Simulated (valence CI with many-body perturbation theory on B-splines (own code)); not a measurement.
**Th IX: electric-dipole lines**

Computed by relativistic CI+MBPT: four valence electrons over a frozen Dirac-Fock core [Xe] 4f14 5d10, a basis of 7 s, 7 p, 7 d, 7 f, 4 g, 2 h functions for each j, with the one-electron correlation potential Σ1, the two-electron term Σ2, the three-electron term Σ3, Breit, model QED; selected CI, second order for the rest, scaled by the run's own slope (own B-spline code, finite nucleus).

No measured levels were compared; by estimate levels hold to about 250 cm⁻¹ or 0.2 % of their energy and the worst to 1 %, as in measured heavy ions of charge 2 to 7; those with d or f electrons hold less well. The list stops below the first excitations out of the core.

Lines 301 to 350 of 532 in falling wavelength, among levels below 57.841 eV, chosen from the strongest by gf and those to the six lowest levels. Wavelengths and rates use the calculated energies, so an error of 500 cm⁻¹ moves a line at 591.0 Å by 0.3 % and its rate by three times that or more. Electric multipoles are in the length gauge, E1 and E2 with the static RPA response of the core. Weak lines are less certain than strong ones. Lines between different terms over intervals too small for the method are left out, as are lines whose strength nearly cancels. Where a level lies close to another of its J and parity, the split of strength between their lines is uncertain. The highest levels of a list are the least certain.

Levels are named by their leading jj configuration (3d3/2^4 stands for four electrons in 3d with j = 3/2), which in mixed levels can hold well under half, so a name can repeat and another be missing. Letters in brackets count levels of one name in rising energy.

```
λ vac (Å)                           Upper                       Lower   A (s⁻¹)  log gf  Branch %
    591.0  (5f5/2 6s 6p1/2 6p3/2) J=2 [d]      (5f5/2 6s^2 6p3/2) J=3  6.25e+07   -1.79       0.3
    589.5          (6s 6p1/2^2 6d5/2) J=3  (6s^2 6p1/2 6d3/2) J=2 [b]  1.44e+08   -1.28       0.9
    588.1  (5f5/2 6s 6p1/2 6p3/2) J=1 [d]      (5f5/2 6s^2 6p3/2) J=1  2.86e+08   -1.35       0.8
    587.6          (6s 6p1/2^2 6d5/2) J=3  (6s^2 6p1/2 6d3/2) J=2 [a]  8.94e+07   -1.49       0.6
    587.0  (5f7/2 6s 6p1/2 6p3/2) J=3 [d]      (5f7/2 6s^2 6p3/2) J=3  3.78e+08   -0.86       1.4
    586.3          (6s 6p1/2 6p3/2^2) J=2          (6s^2 6p3/2^2) J=2  8.81e+08   -0.64       3.6
    580.7          (6s 6p1/2^2 6d5/2) J=2  (6s^2 6p1/2 6d3/2) J=2 [b]  5.93e+08   -0.82       5.9
    579.4  (5f5/2 6s 6p1/2 6p3/2) J=2 [e]      (5f5/2 6s^2 6p3/2) J=3  3.89e+08   -1.01       2.6
    578.7          (6s 6p1/2^2 6d5/2) J=2  (6s^2 6p1/2 6d3/2) J=2 [a]  7.55e+07   -1.72       0.8
    578.7  (5f7/2 6s 6p1/2 6p3/2) J=3 [d]      (5f5/2 6s^2 6p3/2) J=2  5.68e+07   -1.70       0.2
    578.5      (6s 6p1/2 6p3/2^2) J=1 [b]          (6s^2 6p3/2^2) J=2  7.39e+08   -0.95       2.4
    578.4  (5f5/2 6s 6p1/2 6p3/2) J=3 [e]      (5f5/2 6s^2 6p3/2) J=3  1.64e+08   -1.24       0.7
    576.1  (5f7/2 6s 6p1/2 6p3/2) J=4 [e]      (5f5/2 6s^2 6p3/2) J=3  1.28e+07   -2.24       0.1
    574.5  (5f5/2 6s 6p1/2 6p3/2) J=1 [d]      (5f5/2 6s^2 6p3/2) J=2  7.34e+08   -0.96       2.1
    569.4  (5f7/2 6s 6p1/2 6p3/2) J=3 [d]      (5f5/2 6s^2 6p3/2) J=4  2.04e+07   -2.16       0.1
    569.4  (5f7/2 6s 6p1/2 6p3/2) J=2 [c]      (5f5/2 6s^2 6p3/2) J=3  4.17e+07   -1.99       0.2
    552.3          (5f7/2 6s 6p1/2^2) J=3          (6s^2 6p3/2^2) J=2  2.32e+07   -2.13       1.2
    543.4             (6s^2 6p3/2 7s) J=2      (5f7/2 6s^2 6p3/2) J=2  4.33e+07   -2.02       0.1
    518.9          (6s 6p1/2^2 6d3/2) J=1      (6s 6p1/2^2 6p3/2) J=1  1.49e+09   -0.74      43.7
    518.6          (6s^2 6p3/2 6d5/2) J=2      (5f5/2 6s^2 6p1/2) J=2  6.73e+07   -1.87       0.4
    517.3  (5f5/2 6s 6p1/2 6p3/2) J=3 [a]      (5f7/2 6s^2 6p1/2) J=3  5.37e+07   -1.82       0.4
    509.2  (5f5/2 6s 6p1/2 6p3/2) J=4 [a]      (5f7/2 6s^2 6p1/2) J=4  9.06e+07   -1.50      14.3
    505.1  (5f5/2 6s 6p1/2 6p3/2) J=3 [b]      (5f5/2 6s^2 6p1/2) J=2  1.05e+08   -1.55       0.4
    505.0             (6s^2 6p3/2 7s) J=2      (5f7/2 6s^2 6p3/2) J=3  6.19e+07   -1.93       0.2
    502.8  (5f5/2 6s 6p1/2 6p3/2) J=4 [a]      (5f7/2 6s^2 6p1/2) J=3  2.82e+07   -2.02       4.4
    499.6  (5f7/2 6s 6p1/2 6p3/2) J=5 [a]      (5f7/2 6s^2 6p1/2) J=4  1.97e+07   -2.09      16.6
    498.1             (6s^2 6p1/2 7s) J=1          (6s^2 6p3/2^2) J=0  2.39e+08   -1.57       1.4
    496.6          (6s^2 6p3/2 6d3/2) J=2      (5f5/2 6s^2 6p1/2) J=3  2.60e+07   -2.32       0.1
    492.4  (5f5/2 6s 6p1/2 6p3/2) J=3 [a]      (5f5/2 6s^2 6p1/2) J=3  8.86e+07   -1.65       0.6
    491.8          (6s^2 6p3/2 6d5/2) J=2      (5f5/2 6s^2 6p1/2) J=3  1.07e+07   -2.71       0.1
    490.2          (6s^2 6p3/2 6d3/2) J=1          (6s^2 6p3/2^2) J=0  3.44e+07   -2.43       0.1
    490.2      (6s^2 6p1/2 6d3/2) J=2 [a]      (6s^2 6p1/2 6p3/2) J=2  1.80e+08   -1.49      24.3
    488.8      (6s^2 6p1/2 6d3/2) J=2 [b]      (6s^2 6p1/2 6p3/2) J=2  4.23e+08   -1.12      40.2
    488.4          (6s^2 6p3/2 6d5/2) J=4      (5f5/2 6s^2 6p1/2) J=3  2.33e+06   -3.12       0.3
    487.5  (5f7/2 6s 6p1/2 6p3/2) J=3 [a]      (5f7/2 6s^2 6p1/2) J=4  2.32e+07   -2.24       2.0
    485.8  (5f7/2 6s 6p1/2 6p3/2) J=4 [a]      (5f7/2 6s^2 6p1/2) J=4  2.12e+08   -1.17      24.7
    484.5          (6s^2 6p1/2 7p1/2) J=0      (6s 6p1/2^2 6p3/2) J=1  1.29e+09   -1.34      16.0
    481.6  (5f7/2 6s 6p1/2 6p3/2) J=3 [a]      (5f7/2 6s^2 6p1/2) J=3  3.62e+08   -1.05      31.8
    480.5  (5f5/2 6s 6p1/2 6p3/2) J=1 [a]          (6s^2 6p3/2^2) J=0  1.48e+05   -4.81       0.0
    480.0      (5f5/2 6s 6p1/2 6p3/2) J=5      (5f7/2 6s^2 6p1/2) J=4  1.53e+07   -2.24       2.6
    480.0  (5f7/2 6s 6p1/2 6p3/2) J=4 [a]      (5f7/2 6s^2 6p1/2) J=3  1.87e+07   -2.23       2.2
    479.6  (5f5/2 6s 6p1/2 6p3/2) J=3 [b]      (5f5/2 6s^2 6p1/2) J=3  2.64e+08   -1.20       1.0
    479.2  (5f5/2 6s 6p1/2 6p3/2) J=4 [a]      (5f5/2 6s^2 6p1/2) J=3  7.12e+06   -2.66       1.1
    478.5  (5f5/2 6s 6p1/2 6p3/2) J=2 [a]      (5f5/2 6s^2 6p1/2) J=3  1.16e+08   -1.70       1.2
    473.1      (6s^2 6p1/2 6d3/2) J=2 [b]      (6s^2 6p1/2 6p3/2) J=1  6.59e+07   -1.96       6.3
    468.4  (5f5/2 6s 6p1/2 6p3/2) J=2 [b]      (5f7/2 6s^2 6p1/2) J=3  3.57e+07   -2.23       0.5
    467.2  (5f5/2 6s 6p1/2 6p3/2) J=3 [c]      (5f5/2 6s^2 6p1/2) J=2  8.29e+08   -0.72       5.3
    465.6  (5f5/2 6s 6p1/2 6p3/2) J=3 [c]      (5f7/2 6s^2 6p1/2) J=3  2.75e+08   -1.20       1.8
    464.3          (6s 6p1/2^2 6d3/2) J=1      (6s 6p1/2^2 6p3/2) J=2  2.48e+08   -1.62       7.3
    464.3          (6s 6p1/2^2 6d5/2) J=2      (6s 6p1/2^2 6p3/2) J=1  2.81e+09   -0.34      28.1
```

Cost: the run behind this took 4.1 min on one thread of Intel Xeon at 2.3 GHz. The host was shared with other jobs.
